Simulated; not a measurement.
Reactions of C3H9BO, SMILES `CCB(C)O`.

Computed with an electronic-structure code on PBE0-D4/def2-TZVP structures; ΔE is electronic, products minus reactants. CCSD(T)/CBS adds triple-zeta CCSD(T) − MP2 to the extrapolated MP2 energy (def2 sets, frozen cores). This one scheme is used for every species. DFT in def2-TZVPP. B3LYP here is the variant with VWN-RPA as its local correlation; programs differ in this. Triplets are unrestricted, without spin–orbit coupling. Each species was taken in one conformer, which may not be the lowest.

```csv
reaction,B3LYP-D4 (kcal/mol),ωB97X-V (kcal/mol),MP2/CBS(def2) (kcal/mol),CCSD(T)/CBS(def2) (kcal/mol)
`CCB(C)O` + `O[Si](Cl)(Cl)Cl` → `CCBO` + `CO[Si](Cl)(Cl)Cl`,22.8,23.3,25.9,24.8
`CCB(C)O` → `[BH3-][O+]=C(C)C`,57.0,58.5,63.5,61.1
`CCB(C)O` + CH₃SH → `CSB(C)O` + `CC`,-18.2,-17.4,-19.0,-17.7
`CCB(C)O` → `[CH2]` (triplet) + `CCBO`,114.8,119.1,120.0,116.8
`CCB(C)O` + H₂ → `CB(C)O` + CH₄,-19.1,-18.3,-17.4,-18.0
`CCB(C)O` + `CN[SiH](O)O` → `CN(C)[SiH](O)O` + `CCBO`,18.6,18.7,19.8,19.5
`CCB(C)O` + H₂S → `CB(O)S` + `CC`,-17.5,-16.9,-17.9,-16.8
`CCB(C)O` + `[AlH2][SiH2]Cl` → `[CH3][AlH][SiH2]Cl` + `CB(C)O`,-13.6,-12.7,-13.9,-13.2
`CCB(C)O` → `CBCCO`,54.1,53.2,56.0,54.7
`CCB(C)O` + `ClBCCl` → `CCB(O)BCl` + `CCCl`,17.4,16.6,18.0,16.8
```

Largest T1 diagnostic: 0.015, for `[BH3-][O+]=C(C)C`.

Wall-clock times of runs on species here: PBE0-D4/def2-TZVP vibrational analysis (20 runs), 0.15 s to 8.9 min each. They ran on 2 to 4 threads of various AMD EPYC, Arm Neoverse and Intel Xeon processors (where recorded). Some shared hosts; development build.
